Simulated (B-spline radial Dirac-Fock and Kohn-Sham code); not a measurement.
# How the binding energies of Es⁹⁴⁺ add up

System: the Es⁹⁴⁺ ion, configuration [He] 2s2 2p1; nuclear rms radius 5.8505 fm (A = 252).

Method: multi-electron Dirac-Fock with separately optimised hole states, Breit and Lamb-shift corrections added in first order. Computed with a B-spline atomic structure program. Correlation and solid-state effects are left out. Energies are counted from the vacuum level.

All terms are in eV, carry their sign (relaxation lowers the binding energy) and add up to the binding energy; ⟨r⟩ is the mean radius of the orbital in the initial state.

```tsv
subshell	−ε (Koopmans)	relaxation	Gaunt	retardation	QED	binding energy	⟨r⟩ (bohr)
1s	152957.0	-11.78	-504.59	14.29	-338.36	152116.6	0.012
2s	38576.4	-0.99	-65.19	5.49	-63.31	38452.4	0.049
2p	34225.5	-0.92	-70.87	18.31	-10.25	34161.7	0.049
```

For the deepest level, K (1s), the Breit terms make up -0.322 % of the binding energy, QED -0.222 % and orbital relaxation -0.008 %.

Going to the tabulated ground configuration of the next ion removes an electron from L2,3 (2p), computed at 34161.7 eV. NIST lists 38100 ± 400 eV as the ionisation energy of this species (theoretical), +3938.25 eV from the computed value. Where a p, d or f shell is open in either ion the computed value averages over both j values and all terms, while the table refers to the lowest levels; that difference holds spin-orbit splitting (largest in heavy or highly charged ions), term energies where several electrons share open shells, and correlation, and it can reach 10 % or more.
